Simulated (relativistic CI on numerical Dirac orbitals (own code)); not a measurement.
# Line list: Electric-dipole lines, Rg C

Method of calculation: Dirac-Coulomb-Breit CI, separate exchange-only KLI orbitals for each configuration, a model potential for QED, unscaled Slater integrals (own radial code, finite nucleus).

CI space (outside the closed core [Ne]): 3s2, 3s 3p, 3p2, 3s 3d, 3d2, 3p 3d, 3p 4s, 3s 4s, 3d 4s, 3s 4p, 3s 4d, 3s 4f, 3s 5s, 3s 5p, 4s2, 3s 5d, 3s 5f, 3s 5g, 3s 6s, 3s 6p, 3s 6d. Levels of other configurations are missing.

```csv
λ vac (nm),Lower,Upper,A (s⁻¹),E lower (10³ cm⁻¹),E upper (10³ cm⁻¹)
0.16112,3s 3p 3P°_2 [5],3s 4d 3D_3 [46],6.97e+14,25579,87646
0.16237,3s 3p 1P°_1 [6],3s 4d 1D_2 [47],6.23e+14,26081,87671
0.16657,3p2 1D_2 [7],3s 4f 3F°_3 [49],5.31e+14,28182,88217
0.16741,3s 3d 3D_1 [9],3s 4f 3F°_2 [48],1.27e+15,28451,88184
0.16822,3s 3d 3D_2 [10],3s 4f 3F°_3 [49],9.06e+14,28771,88217
0.17778,3s 3d 3D_3 [13],3s 4f 3F°_4 [50],1.44e+15,32731,88980
0.17828,3s 3d 1D_2 [14],3s 4f 1F°_3 [51],1.37e+15,32964,89054
0.37912,3s 3p 3P°_1 [3],3s 3d 3D_2 [10],2.23e+14,2395,28771
0.38112,3s 3p 3P°_2 [5],3p2 3P_2 [17],1.32e+14,25579,51818
0.38163,3p2 1D_2 [7],3p 3d 3D°_2 [19],1.12e+14,28182,54385
0.38167,3s 4d 3D_3 [46],3s 5f 3F°_4 [70],2.58e+14,87646,113847
0.38254,3p 3d 3F°_3 [16],3d2 1G_4 [31],9.54e+13,35383,61524
0.38342,3s2 1S_0 [1],3s 3p 1P°_1 [6],1.77e+14,0,26081
0.38776,3s 3d 3D_3 [13],3p 3d 3F°_4 [25],1.26e+14,32731,58520
0.38843,3s 4f 3F°_2 [48],3s 5g 3G_3 [72],4.05e+14,88184,113928
0.38855,3s 3p 1P°_1 [6],3p2 3P_2 [17],1.29e+14,26081,51818
0.38859,3s 3d 3D_2 [10],3p 3d 3F°_3 [20],2.20e+14,28771,54505
0.38894,3s 4f 3F°_3 [49],3s 5g 3G_4 [73],4.22e+14,88217,113928
0.39707,3s 4f 3F°_4 [50],3s 5g 3G_5 [74],4.27e+14,88980,114164
0.39809,3s 4f 1F°_3 [51],3s 5g 1G_4 [75],4.14e+14,89054,114175
```

Terms are leading LS components. Brackets give the number of a level in order of energy, since labels repeat. The list gives strong lines, with weight on those to low levels, without lines whose two gauges differ by over a factor of 2.5. Levels whose partners in the same complex of configurations lie outside the list can be far off, and so can their lines. Rates are taken at the computed energies, electric ones in the length gauge.

At this charge energies of transitions that change n are usually good to better than 1 %, and those within a shell (Δn = 0) to a few per cent.

LS names give the leading component of a level, which can be under half, so a name can repeat, a term be missing and a line seem to break the LS rules.

Timing: the calculation behind this took 1.2 s of wall time on one thread (processor not recorded).
